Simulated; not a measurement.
Consider the formal exchange of groups at a B–C bond: `BC(F)BC` + `COC(F)F` → `BCOC(F)F` + `CBCF`.

Computed with an electronic-structure code on PBE0-D4/def2-TZVP structures; ΔE is electronic, products minus reactants. CCSD(T)/CBS adds triple-zeta CCSD(T) − MP2 to the extrapolated MP2 energy (def2 sets, frozen cores). Each species was taken in one conformer, which may not be the lowest.

`BC(F)BC`:

Cartesian coordinates in Å:
```
B -0.811 1.371 0.757
C -1.105 -0.072 0.301
F -2.423 -0.304 -0.085
B -0.044 -0.589 -0.726
C 1.475 -0.647 -0.404
H -1.636 2.226 0.639
H 0.261 1.618 1.224
H -0.894 -0.687 1.202
H -0.451 -0.942 -1.797
H 1.992 0.061 -1.066
H 1.751 -0.408 0.624
H 1.885 -1.627 -0.670
```

`COC(F)F`:

```xyz
9

C     0.403    0.524   -0.994
O    -0.272    0.708    0.238
C    -0.448   -0.431    0.940
F     0.733   -0.892    1.434
F    -1.233   -0.145    1.982
H    -0.108   -0.222   -1.613
H     0.382    1.486   -1.503
H     1.439    0.217   -0.835
H    -0.895   -1.245    0.352
```

`BCOC(F)F`:

```xyz
11

B    -0.606   -0.444   -1.462
C    -0.161   -0.938   -0.061
O    -0.349   -0.064    1.054
C     0.431    1.034    1.031
F     1.731    0.716    1.292
F     0.017    1.846    2.008
H    -0.477   -1.203   -2.377
H    -1.091    0.632   -1.646
H    -0.776   -1.822    0.160
H     0.867   -1.328   -0.075
H     0.415    1.571    0.074
```

`CBCF`:

Cartesian coordinates in Å:
```
C -0.474 1.200 0.467
B 0.261 -0.171 0.518
C 0.314 -1.077 -0.747
F 0.993 -2.277 -0.600
H 0.225 1.999 0.743
H -0.934 1.456 -0.490
H -1.247 1.229 1.245
H 0.792 -0.534 1.529
H 0.778 -0.522 -1.578
H -0.709 -1.302 -1.085
```

| level | ΔE (kcal/mol) |
| --- | --- |
| SCS-MP2/def2-QZVPP | 4.7 |
| MP2/CBS(def2) | 5.2 |

Q: What does CCSD(T)/CBS give? (Estimate.)

A: The calculation gave: +4.9 kcal/mol. The listed levels differ from it by -0.2, 0.3 kcal/mol.

Largest T1 diagnostic among the species: 0.012.

In def2-TZVPP, CCSD(T) changes the Hartree–Fock value by +1.6 kcal/mol (the triples alone add +0.4 kcal/mol) and MP2 changes it by +1.8 kcal/mol.

CCSD(T)/CBS has its own doubt, a few kJ/mol and more with outer-core shells, so smaller differences from it don't rank the levels.

Wall-clock times of runs on species here (9 to 12 atoms): PBE0-D4/def2-TZVPP single point (4 runs), 2.2 to 2.9 s each on 2 to 4 threads; PBE0-D4/def2-TZVP relaxation (4 runs), 15 to 34 s each on 2 to 4 threads, plus one NVIDIA H100 GPU for one of the runs; PBE0-D4/def2-TZVP vibrational analysis (3 runs), 47 s to 2.1 min each on 2 to 4 threads, plus one NVIDIA H100 GPU for one of the runs; CCSD(T)/def2-TZVPP single point (4 runs), 2.6 s to 3.4 min each on 2 to 4 threads, plus one NVIDIA H100 GPU for one of the runs. They ran on various AMD EPYC, Arm Neoverse and Intel Xeon processors. The hosts and some GPUs were shared, so the times are rough. The program was a development build.
